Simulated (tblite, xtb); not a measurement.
C₂H₂Cl₂, charge +1, doublet, at a GFN2-xTB geometry (a state made from the parent by changing its charge; the spin is typed, not shown lowest). Base run: GFN1-xTB in xtb.

Input for xtb:
```
$ xtb mol.xyz --gfn 1 --chrg 1 --uhf 1 --json

# file mol.xyz
6

Cl     2.07534641     0.35490021     0.01824010
C      0.58309707    -0.36698332    -0.00102571
C     -0.58309707     0.36698332     0.00102571
Cl    -2.07534641    -0.35490021    -0.01824010
H      0.55808438    -1.45509337    -0.01552916
H     -0.55808438     1.45509337     0.01552916
```

Programs used: tblite, xtb; a row that names a program was run with it.

The base run was repeated with changes; each row names its change, and settings that it needs were set with it.

| change | ΔE vs base (mEh) | G_solv (kcal/mol) | SCF cycles |
|---|---|---|---|
| base | 0.000 | - | 8 |
| file = coord | 0.000 | - | 8 |
| acc = 0.1 | 0.000 | - | 9 |
| gbsa = methanol | -88.016 | -55.72 | 8 |
| acc = 1000 | 0.000 | - | 6 |
| acc = 30 | 0.000 | - | 7 |
| alpb = dmf | -77.052 | -48.58 | 8 |
| alpb = acetonitrile | -80.073 | -50.50 | 8 |
| program = tblite; method = gfn1 | 0.000 | - | - |
| etemp = 1000 | -0.033 | - | 8 |

ALPB and GBSA are two models with their own fitted parameters for each solvent, which aren't always the measured dielectric constant.
